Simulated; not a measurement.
Harmonic frequencies (cm⁻¹) at PBE0-D4/def2-TZVP from the program: 60, 108, 110, 168, 236, 415, 487, 556, 604, 606, 626, 670, 713, 755, 800, 896, 1045, 1221, 1441, 1444, 1908, 1926, 1934, 3036, 3107, 3133, 3570.

Each molecule was computed in one conformer, which needn't be the lowest.

Which molecule is it?
A. `[CH3][AlH][NH][AlH2]`
B. `C[N]([AlH2])[AlH2]`
C. `[CH3][Al]([NH2])[AlH2]`
D. `[CH3][Al]([NH2])[AlH2]`

A.

Wall-clock times of runs on species here: PBE0-D4/def2-TZVP vibrational analysis (3 runs), 2.6 to 3.6 min each. They ran on 2 threads of Arm Neoverse V1 or Arm Neoverse V2. Shared hosts; development build.
